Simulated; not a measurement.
Harmonic frequencies (cm⁻¹) at PBE0-D4/def2-TZVP from the program: 77, 80, 124, 128, 139, 357, 519, 532, 555, 558, 729, 778, 787, 802, 1225, 1230, 1445, 1449, 1450, 1456, 1934, 3068, 3068, 3163, 3163, 3173, 3173.

**Question.** Which molecule is it?
A. `C=[CH][SnH2][CH3]`
B. `[CH3][SnH]([CH3])[Cl]`
C. `O[Si](O)(O)[O][Sn]([Cl])([Cl])[Cl]`
D. `C[O][Sn]([OH])([F])[Cl]`

**Answer.** B.

Wall times of runs on species here: PBE0-D4/def2-TZVP vibrational analysis (4 runs), 59 s to 2.9 min each. They ran on 2 to 5 threads of various AMD EPYC and Intel Xeon processors, plus one NVIDIA H100 GPU for 2 of the runs. Shared hosts and GPUs; development build.
